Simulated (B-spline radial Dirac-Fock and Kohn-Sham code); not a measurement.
# Photoemission from Ra at 12600 eV, detector at θ = 45°, φ = 0°

System: neutral radium, configuration [Rn] 7s2. Calculated with a radial finite-basis atomic code, using Dirac-Hartree-Slater photoionisation with a Latter tail; cross sections with all multipoles, angular parameters from the dipole term and its interference with E2. Thresholds are tabulated edges, those marked * orbital energies of the model. For linearly polarised light dσ/dΩ = σ/(4π) [1 + β P₂(cos θ) + (δ + γ cos²θ) sin θ cos φ], with θ from the polarisation vector and φ the angle between the beam and the projection of the electron momentum on the plane normal to the polarisation. The dipole factor is 1 + βP₂ and the non-dipole term is the rest of the bracket. Open shells are filled statistically over j.

Input file task.json (cfg lists n, l and occupation; rrms is the nuclear radius in fm):

```json
{"items": [{
  "Z": 88,
  "q": 0,
  "cfg": [[1, 0, 2], [2, 0, 2], [2, 1, 6], [3, 0, 2], [3, 1, 6], [3, 2, 10], [4, 0, 2], [4, 1, 6], [4, 2, 10], [4, 3, 14], [5, 0, 2], [5, 1, 6], [5, 2, 10], [6, 0, 2], [6, 1, 6], [7, 0, 2]],
  "A": 226,
  "rrms": 5.7211,
  "do": "xps",
  "hv": [77.1, 79.5, 80.9, 101.0, 150, 266.0, 268.0, 300, 313.0, 370.0, 400, 538.0, 543.0, 601.0, 1250.0, 1253.6, 1486.9, 1520.0, 1970.0, 2350.0, 3450.0, 6000, 6890.0, 7410.0, 7840.0, 9251.7, 10700.0, 11600.0, 12600.0, 15000],
  "edges": {"K": 103922.0, "L1": 19237.0, "L2": 18484.0, "L3": 15444.0, "M1": 4822.0, "M2": 4490.0, "M3": 3792.0, "M4": 3248.0, "M5": 3105.0, "N1": 1208.0, "N2": 1058.0, "N3": 879.0, "N4": 636.0, "N5": 603.0, "N6": 299.0, "N7": 299.0, "O1": 254.0, "O2": 200.0, "O3": 153.0, "O4": 68.0, "O5": 68.0}
}]}
```

Launch: `python xray2_run.py task.json out`

```csv
subshell,threshold (eV),σ (kb),β,γ,δ,dipole factor,non-dipole term,dσ/dΩ (kb/sr)
3s,4822.0,3.32,1.88,-0.09,-0.006,1.470,-0.036,0.379
3p1/2,4490.0,4.46,1.58,0.30,0.004,1.396,+0.108,0.534
3p3/2,3792.0,7.48,1.72,0.45,0.038,1.430,+0.185,0.961
3d3/2,3248.0,4.02,1.29,1.49,0.180,1.322,+0.654,0.632
3d5/2,3105.0,5.05,1.14,1.51,0.204,1.285,+0.679,0.790
4s,1208.0,0.951,1.89,-0.19,-0.006,1.471,-0.072,0.106
4p1/2,1058.0,1.13,1.61,0.52,0.001,1.403,+0.186,0.143
4p3/2,879.0,1.83,1.75,0.68,0.032,1.438,+0.264,0.248
4d3/2,636.0,0.903,1.29,1.63,0.158,1.322,+0.687,0.144
4d5/2,603.0,1.13,1.10,1.60,0.192,1.276,+0.701,0.178
4f5/2,299.0,0.105,0.72,1.81,0.477,1.181,+0.978,0.0181
4f7/2,299.0,0.126,0.69,1.77,0.499,1.172,+0.979,0.0216
5s,254.0,0.236,1.89,-0.19,-0.006,1.472,-0.072,0.0263
5p1/2,200.0,0.255,1.61,0.58,0.000,1.403,+0.205,0.0327
5p3/2,153.0,0.402,1.76,0.74,0.030,1.439,+0.281,0.0550
5d3/2,68.00,0.157,1.28,1.65,0.154,1.321,+0.693,0.0251
5d5/2,68.00,0.194,1.09,1.61,0.190,1.273,+0.705,0.0305
6s,38.98*,0.0452,1.89,-0.19,-0.006,1.472,-0.072,0.00503
6p1/2,24.33*,0.0408,1.61,0.59,0.000,1.403,+0.208,0.00523
6p3/2,18.06*,0.0597,1.76,0.74,0.030,1.439,+0.284,0.00819
7s,4.55*,0.00427,1.89,-0.19,-0.006,1.472,-0.072,0.000476
```
